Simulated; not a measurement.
The gradient vanishes at this geometry of C2H5ClSi2 (drawn as [SiH3][SiH2]C#CCl) (point group Cs).

```xyz
10

Si    -1.6248     0.7459     0.4687
Si     0.7316     0.6506     0.2775
C      1.2385    -0.9060    -0.5243
C      1.5357    -1.9621    -1.0655
Cl     1.9429    -3.3669    -1.7862
H     -2.1559     1.9388    -0.2630
H     -2.2455    -0.4866    -0.1066
H     -2.0236     0.8595     1.9069
H      1.3668     0.7266     1.6304
H      1.2343     1.8003    -0.5382
```
Charge 0, spin multiplicity 1.

Question: Is this stationary point a minimum or a saddle point for PBE/def2-TZVP, restricted as run? Give the evidence from the Hessian.

Answer: First-order saddle, 101i cm⁻¹. Vibrational wavenumbers (cm⁻¹): 101i, 57, 119, 196, 350, 367, 381, 383, 453, 508, 556, 700, 752, 847, 897, 906, 907, 924, 2148, 2154, 2155, 2165, 2169, 2175. The lowest imaginary mode moves mainly H6, H8, H7. Stepping along it and relaxing lowers the energy by 1.04 kcal/mol: the bonds are kept (that point against this one: another conformation, C–Si–Si–H torsions 60/180° against 0/120°), and the point group is then Cs (minimum).
